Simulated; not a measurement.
Trial structure: Ti(OH)4 (intended: SMILES [OH][Ti]([OH])([OH])[OH]), every atom displaced at random, sigma 0.10 A.

```xyz
9

Ti     0.0633     0.0000    -0.2142
O      1.4914    -0.5643    -1.1009
H      2.1907    -0.2768    -0.9913
O      0.5255    -0.1974     1.6785
H      0.3527     0.7464     2.1313
O     -0.5323     1.6016    -0.4423
H     -1.2322     1.6531    -1.1406
O     -1.2011    -1.1530    -0.2321
H     -1.6579    -1.8095     0.3115
```
Charge 0, spin multiplicity 1.

What does the optimisation end at, by PBE0-D3(BJ)/def2-TZVP, restricted as run?

After 12 energy evaluations the energy has fallen by 256.4 kJ/mol and the intended bonds are there. Against the start: No longer counted as bonds: Ti1–H3 (2.28 → 2.53 Å). The end point (C1): minimum.

Final geometry:
```xyz
9

Ti     0.0616    -0.1111    -0.0786
O      1.4955    -0.6240    -1.0472
H      2.3514    -0.2046    -1.1410
O      0.4920    -0.0056     1.6676
H      0.3830     0.7321     2.2691
O     -0.4846     1.5274    -0.5872
H     -1.2814     1.8143    -1.0341
O     -1.2488    -1.3145    -0.3399
H     -1.7685    -1.8138     0.2911
```

Bonds are judged by distance (1.2 times the sum of covalent radii, 1.32 for bridging hydrogen, 1.5 where pieces are held stiffly; atoms across a flat four-ring of two O, N, S or halogen bridges, and doubly bridged s-block atoms, are not joined).

The first relaxation and Hessian took around 7 core-minutes (rough).
